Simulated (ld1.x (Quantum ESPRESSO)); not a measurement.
## Plane-wave convergence, PAW potential for titanium

Ti (Z = 22), PAW, made with ld1.x (Quantum ESPRESSO) 7.5 (PBE, scalar-relativistic). Core [Ne], reference 3s2 3p6 3d1 4s0 4p0 (charge +3). Waves: 3s (bound): rcut 1.30, rcutus 1.45 bohr; 4s (bound, empty): rcut 1.30, rcutus 1.45 bohr; 3p (bound): rcut 1.40, rcutus 1.50 bohr; 4p (bound, empty): rcut 1.40, rcutus 1.50 bohr; 3d (bound): rcut 1.55, rcutus 1.80 bohr; 3d channel at -0.15 Ry: rcut 1.55, rcutus 1.80 bohr; 4f channel at 0.05 Ry: rcut 1.45, rcutus 1.70 bohr. Local part: all-electron potential smoothed inside 1.20 bohr (lloc = -2). Core correction: Bessel-smoothed model core, default radius (core density twice the valence density). Augmentation charge: PSQ, inside the norm-conserving radii.

The pseudo-atom Hamiltonian at the reference potential is diagonalised in spherical Bessel functions j_l(qr) that vanish at 20 bohr, with q² up to the cutoff. All-electron valence levels (Ry): 3s -6.9856, 4s -1.9436, 3p -5.2127, 4p -1.5358, 3d -2.5498.

Question: How do the lowest levels (Ry) of each channel move with the cutoff, and are there ghosts?

Answer:

| cutoff (Ry) | s #1 | s #2 | s #3 | p #1 | p #2 | p #3 | d #1 | d #2 | f #1 | f #2 | Σ f·Δε (mRy) |
| --- | --- | --- | --- | --- | --- | --- | --- | --- | --- | --- | --- |
| 8 | -6.6228 | -1.7994 | -0.8175 | -4.2823 | -1.2946 | -0.6439 | -1.9908 | -0.8084 | -0.6340 | -0.3916 | 6866.7 |
| 15 | -6.9277 | -1.9005 | -0.8512 | -5.0392 | -1.4468 | -0.6961 | -2.4247 | -0.9000 | -0.6378 | -0.3942 | 1281.7 |
| 25 | -6.9840 | -1.9362 | -0.8653 | -5.1955 | -1.4989 | -0.7144 | -2.5396 | -0.9347 | -0.6390 | -0.3950 | 116.5 |
| 45 | -6.9854 | -1.9435 | -0.8709 | -5.2121 | -1.5330 | -0.7284 | -2.5494 | -0.9662 | -0.6393 | -0.3952 | 4.1 |
| 60 | -6.9856 | -1.9436 | -0.8711 | -5.2125 | -1.5357 | -0.7296 | -2.5497 | -0.9684 | -0.6393 | -0.3952 | 1.1 |
| 90 | -6.9856 | -1.9436 | -0.8712 | -5.2126 | -1.5358 | -0.7297 | -2.5498 | -0.9687 | -0.6393 | -0.3952 | 0.3 |
| 400 | -6.9856 | -1.9436 | -0.8712 | -5.2127 | -1.5358 | -0.7297 | -2.5498 | -0.9687 | -0.6393 | -0.3952 | 0.0 |

Result: no extra level below or beside the all-electron valence levels (s, p, d, f tested); 10 mRy is reached at 35 Ry and 1 mRy at 70 Ry.

Cost: the calculation behind this took 2.1 s on one thread (processor not recorded).
